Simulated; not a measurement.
Minus the highest occupied eigenvalue as an estimate of the ionisation energy, Li to Li2+. The LB94 potential has the -1/r tail that LDA and GGA lack but no energy functional. Method: non-relativistic Kohn-Sham, LB94 model potential, spin-polarised, spherical densities, point nucleus; open shells are filled with parallel spins first; computed with a radial shooting solver on a logarithmic mesh with Libxc functionals.

species,configuration,HOMO,-e(HOMO) (eV),<r> (bohr),"IE, NIST (eV)",kind
Li,[He] 2s1,2s up,5.263,3.82,5.392,exp.
Li+,[He],1s,72.201,0.576,75.640,theory
Li2+,1s1,1s up,116.37,0.506,122.45,theory

Reference values: NIST Atomic Spectra Database (exp. = measured, semi-emp. = semi-empirical, theory = theoretical value adopted there).

Time and hardware: 3 timed runs behind this took 0.03 to 3.6 s of wall time each, on one thread (processor not recorded).
